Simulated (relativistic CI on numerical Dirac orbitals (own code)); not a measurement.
# Forbidden transitions in Lv68+

Computed by Dirac-Coulomb-Breit CI, KLI orbitals optimised for each configuration, model QED, unscaled Slater integrals (own radial code, finite nucleus).

Configuration list (outside the closed core [Ar] 3d10): 4s²4p⁶4d¹⁰4f², 4s²4p⁶4d⁹4f³, 4s²4p⁶4d¹⁰4f5s, 4s²4p⁵4d¹⁰4f³, 4s²4p⁶4d¹⁰5s², 4s²4p⁶4d¹⁰4f5p, 4s²4p⁶4d⁹4f²5s, 4s4p⁶4d¹⁰4f³, 4s²4p⁶4d¹⁰5s5p, 4s²4p⁶4d⁹4f5s², 4s²4p⁶4d¹⁰4f5d, 4s²4p⁶4d⁹4f²5p, 4s²4p⁶4d¹⁰5s5d, 4s²4p⁶4d¹⁰5p², 4s²4p⁶4d¹⁰4f5f, 4s²4p⁶4d⁹4f5s5p. Levels of other configurations are missing.

```
λ vac (nm)                    Lower                     Upper  Type   A (s⁻¹)        gf  Branching (%)
    17.705    4s²4p⁶4d¹⁰4f² ³P1 [9]    4s²4p⁶4d¹⁰4f² ¹S0 [13]    M1  3.19e+06  1.50e-05           99.9
    18.854    4s²4p⁶4d¹⁰4f² ³F3 [6]    4s²4p⁶4d¹⁰4f² ¹D2 [12]    M1  4.91e+05  1.31e-05           22.5
    19.659   4s²4p⁶4d⁹4f³ ⁵L°8 [32]   4s²4p⁶4d⁹4f³ ³K°8 [117]    M1  4.54e+05  4.47e-05           25.5
    20.493   4s²4p⁶4d⁹4f³ ³M°9 [41]   4s²4p⁶4d⁹4f³ ³L°9 [128]    M1  3.24e+05  3.87e-05           23.9
    20.634    4s²4p⁶4d¹⁰4f² ³F2 [2]     4s²4p⁶4d¹⁰4f² ³P2 [8]    M1  9.19e+05  2.93e-05           99.6
    20.662   4s²4p⁶4d⁹4f³ ³L°7 [18]    4s²4p⁶4d⁹4f³ ³K°8 [55]    M1  9.19e+04  1.00e-05           95.9
    20.752    4s²4p⁶4d¹⁰4f² ³H5 [4]    4s²4p⁶4d¹⁰4f² ³F4 [11]    M1  1.15e+05  6.66e-06            5.5
    21.142  4s²4p⁶4d⁹4f³ ³M°10 [45]   4s²4p⁶4d⁹4f³ ³L°9 [128]    M1  1.80e+05  2.29e-05           13.3
    21.250    4s²4p⁶4d¹⁰4f² ³H5 [4]    4s²4p⁶4d¹⁰4f² ³H6 [10]    M1  1.76e+06  1.55e-04           86.0
    21.437    4s²4p⁶4d¹⁰4f² ³H4 [1]     4s²4p⁶4d¹⁰4f² ¹G4 [5]    M1  5.51e+05  3.42e-05           99.9
    21.767    4s²4p⁶4d¹⁰4f² ³P2 [8]    4s²4p⁶4d¹⁰4f² ¹D2 [12]    M1  1.29e+06  4.57e-05           59.0
    21.963   4s²4p⁶4d⁹4f³ ⁵H°5 [30]    4s²4p⁶4d⁹4f³ ⁵H°6 [99]    M1  1.81e+06  1.70e-04            3.1
    21.981  4s²4p⁶4d⁹4f³ ³M°10 [45]  4s²4p⁶4d⁹4f³ ³N°11 [121]    M1  6.82e+05  1.14e-04           99.9
    22.022    4s²4p⁶4d¹⁰4f² ¹G4 [5]    4s²4p⁶4d¹⁰4f² ³F4 [11]    M1  9.08e+05  5.94e-05           43.4
    22.302    4s²4p⁶4d¹⁰4f² ³F3 [6]    4s²4p⁶4d¹⁰4f² ³F4 [11]    M1  1.07e+06  7.17e-05           51.0
    22.320   4s²4p⁶4d⁹4f³ ³K°8 [55]   4s²4p⁶4d⁹4f³ ³L°9 [128]    M1  4.57e+05  6.48e-05           33.7
    22.390   4s²4p⁶4d⁹4f³ ⁵K°7 [37]   4s²4p⁶4d⁹4f³ ⁵K°8 [108]    M1  2.24e+06  2.86e-04           86.6
    22.621   4s²4p⁶4d⁹4f³ ³L°7 [47]   4s²4p⁶4d⁹4f³ ³K°8 [117]    M1  9.46e+05  1.23e-04           53.2
    22.794    4s²4p⁶4d¹⁰4f² ³H4 [1]     4s²4p⁶4d¹⁰4f² ³H5 [4]    M1  1.71e+06  1.46e-04          100.0
    23.267   4s²4p⁶4d⁹4f³ ⁵L°8 [32]   4s²4p⁶4d⁹4f³ ⁵L°9 [101]    M1  2.43e+06  3.74e-04           88.1
    24.023   4s²4p⁶4d⁹4f³ ³M°9 [41]  4s²4p⁶4d⁹4f³ ⁵L°10 [110]    M1  6.08e+05  1.10e-04           45.7
    24.051    4s²4p⁶4d¹⁰4f² ³P1 [9]    4s²4p⁶4d¹⁰4f² ¹D2 [12]    M1  4.01e+05  1.74e-05           18.4
    24.175    4s²4p⁶4d¹⁰4f² ³F2 [2]     4s²4p⁶4d¹⁰4f² ³F3 [6]    M1  1.13e+06  6.91e-05           94.7
    24.920  4s²4p⁶4d⁹4f³ ³M°10 [45]  4s²4p⁶4d⁹4f³ ⁵L°10 [110]    M1  6.91e+05  1.35e-04           52.0
    25.417   4s²4p⁶4d⁹4f³ ³L°7 [18]    4s²4p⁶4d⁹4f³ ⁵L°8 [32]    M1  1.69e+06  2.78e-04          100.0
    26.371   4s²4p⁶4d⁹4f³ ³M°9 [41]   4s²4p⁶4d⁹4f³ ⁵L°9 [101]    M1  2.96e+05  5.86e-05           10.7
    26.585    4s²4p⁶4d¹⁰4f² ³P0 [3]     4s²4p⁶4d¹⁰4f² ³P1 [9]    M1  6.31e+05  2.00e-05           77.6
    27.049    4s²4p⁶4d¹⁰4f² ¹I6 [7]    4s²4p⁶4d¹⁰4f² ³H6 [10]    M1  2.87e+05  4.09e-05           14.0
    27.108   4s²4p⁶4d⁹4f³ ³K°8 [55]   4s²4p⁶4d⁹4f³ ⁵K°8 [108]    M1  2.36e+05  4.42e-05            9.1
    28.008   4s²4p⁶4d⁹4f³ ³L°9 [72]   4s²4p⁶4d⁹4f³ ³L°9 [128]    M1  2.91e+05  6.51e-05           21.5
```

Terms are leading LS components. Brackets give the number of a level in order of energy, since labels repeat. The list gives strong lines, with weight on those to low levels, among the lowest 200 of 1885 levels, so that lines to higher ones, which can be the strongest, are missing. Levels whose partners in the same complex of configurations lie outside the list can be far off, and so can their lines. Rates are taken at the computed energies, electric ones in the length gauge.

At this charge energies of transitions that change n are usually good to better than 1 %, and those within a shell (Δn = 0) to a few per cent.

LS names give the leading component of a level, which can be under half, so a name can repeat, a term be missing and a line seem to break the LS rules.

Timing: the calculation behind this took 1.1 s on one thread (processor not recorded).
